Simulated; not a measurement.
A set of 12 reactions (redistribution), with CCSD(T)/CBS values in kJ/mol:

| reaction | ΔE |
| --- | --- |
| `BO[SiH](O)[SiH3]` + `CC(=O)O[SiH3]` → `O[SiH]([SiH3])O[SiH3]` + `BOC(C)=O` | 8.2 |
| `[OH][Sn][F]` + `S=C[SiH2]Br` → `[OH][Sn][Br]` + `F[SiH2]C=S` | -77.2 |
| `[BH2][GaH][F]` + `C=[C](Cl)[AlH][F]` → `[F][GaH][Cl]` + `B[C](=C)[AlH][F]` | -203.3 |
| `[OH][Sn][F]` + `F[SiH](Br)N[SiH3]` → `[F][Sn][Br]` + `O[SiH](F)N[SiH3]` | -92.5 |
| `CO[SiH](S)Cl` + `[CH3][Ge]([NH2])([F])[SH]` → `CO[Si](F)(S)Cl` + `[CH3][GeH]([NH2])[SH]` | -71.9 |
| `F[Si]1(F)NCO1` + `O[SiH2][SiH2]Br` → `F[SiH]1NCO1` + `O[SiH](F)[SiH2]Br` | 4.6 |
| `O[SiH](F)O[SiH2]Cl` + `BN=C=C` → `C=C=N[SiH2]Cl` + `BO[SiH](O)F` | 44.2 |
| `[NH]=[Nb]([NH2])([Cl])[Cl]` + `C[O][In]([F])[Cl]` → `[NH]=[Nb]([Cl])([Cl])[Cl]` + `C[O][In]([NH2])[F]` | 37.0 |
| `CB[SiH2]C` + `N[SiH](F)Br` → `CB[SiH3]` + `CN[SiH](F)Br` | 75.6 |
| `[OH][Sn][F]` + `S[Si](S)(S)S` → `[OH][Sn][SH]` + `F[Si](S)(S)S` | -66.6 |
| `BOC(C)[SiH3]` + `F[CH](F)[AlH][SiH3]` → `F[CH]([SiH3])[AlH][SiH3]` + `BOC(C)F` | -30.7 |
| `CN[SiH](N)N` + `C[O][GeH3]` → `CO[SiH](N)N` + `C[NH][GeH3]` | -26.2 |

Gas-phase electronic energies from the program, PBE0-D4/def2-TZVP geometries. CCSD(T)/CBS is the MP2 limit (def2-TZVPP, def2-QZVPP) plus CCSD(T) − MP2 in def2-TZVPP, frozen cores. DFT in def2-TZVPP. B3LYP here is the variant with VWN-RPA as its local correlation; programs differ in this. Elements past krypton have def2 core potentials. For Br, Ga, Ge, In, Nb, Sn outer-core shells are correlated without core-valence functions, which leaves a few kJ/mol of doubt a bond. Scalar relativity is left out up to krypton. Each species was taken in one conformer, which may not be the lowest. Close contacts that the SMILES don't draw, and that count in the energies: Al···F 1.99 Å in `F[CH](F)[AlH][SiH3]`.

**Question.** Give the mean, mean absolute and largest difference (level minus CCSD(T)/CBS, kJ/mol) for: PBE-D4, PBE0-D4, B3LYP-D4, ωB97X-V, B2PLYP, PBE, PBE0, HF/def2-TZVPP, CCSD/def2-TZVPP, HF/def2-QZVPP, SCS-MP2/def2-QZVPP, HF/CBS(def2), MP2/CBS(def2), CCSD/CBS(def2). (Estimate.)

**Answer.** Computed: 
| level | mean | mean absolute | largest |
| --- | --- | --- | --- |
| PBE-D4 | 4.6 | 5.7 | 13.7 |
| PBE0-D4 | 0.9 | 2.8 | -6.2 |
| B3LYP-D4 | -0.3 | 3.5 | 8.4 |
| ωB97X-V | 1.1 | 2.7 | 5.9 |
| B2PLYP | -1.1 | 2.6 | -5.7 |
| PBE | 4.2 | 5.1 | 13.6 |
| PBE0 | 0.5 | 3.0 | -6.1 |
| HF/def2-TZVPP | -9.1 | 13.2 | -26.7 |
| CCSD/def2-TZVPP | -2.1 | 3.4 | -9.3 |
| HF/def2-QZVPP | -8.9 | 12.7 | -26.1 |
| SCS-MP2/def2-QZVPP | -1.4 | 2.3 | -7.0 |
| HF/CBS(def2) | -8.9 | 12.6 | -26.0 |
| MP2/CBS(def2) | -0.7 | 3.0 | -9.9 |
| CCSD/CBS(def2) | -1.3 | 1.9 | -4.0 |

The largest T1 diagnostic in the set is 0.020, for `[NH]=[Nb]([NH2])([Cl])[Cl]` (customary mark 0.02).

CCSD(T)/CBS is a level of theory with its own doubt, and the functionals carry their triple-zeta basis error, so these figures describe this set and don't rank the functionals.

Wall times of runs on species here (3 to 14 atoms): PBE-D4/def2-TZVPP single point (46 runs), 0.65 to 14 s each on 2 to 4 threads, plus one NVIDIA H100 GPU for 2 of the runs; B3LYP-D4/def2-TZVPP single point (46 runs), 0.85 to 16 s each on 2 to 4 threads, plus one NVIDIA H100 GPU for 2 of the runs; wB97X-V/def2-TZVPP single point (46 runs), 1.7 to 19 s each on 2 to 4 threads, plus one NVIDIA H100 GPU for 2 of the runs; PBE0-D4/def2-TZVP relaxation (46 runs), 6 s to 2.3 min each on 2 to 4 threads, plus one NVIDIA H100 GPU for 6 of the runs; CCSD(T)/def2-QZVPP single point (2 runs), 13 to 86 s each on 2 to 4 threads, plus one NVIDIA H100 GPU for one of the runs; PBE0-D4/def2-TZVP vibrational analysis (30 runs), 15 s to 4.8 min each on 2 to 4 threads, plus one NVIDIA H100 GPU for 3 of the runs. They ran on various AMD EPYC, Arm Neoverse and Intel Xeon processors (where recorded). Some hosts and some GPUs were shared with other jobs. The program was a development build.
